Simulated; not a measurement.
Harmonic frequencies (cm⁻¹) at PBE0-D4/def2-TZVP from the program: 71, 194, 230, 537, 585, 1140, 1178, 1198, 1475, 1488, 1498, 1772, 2998, 3061, 3073.

Task: Which molecule is it?
A. `[CH3][Ga][OH]`•
B. `C[O][Al][SH]`•
C. `C[O][GaH]`•
D. `F[SiH][SiH2]Cl`•

Result: C.

Wall-clock times of runs on species here: PBE0-D4/def2-TZVP vibrational analysis (4 runs), 60 s to 4.7 min each. They ran on 2 to 4 threads of Arm Neoverse V1 (where recorded). Some shared hosts; development build.
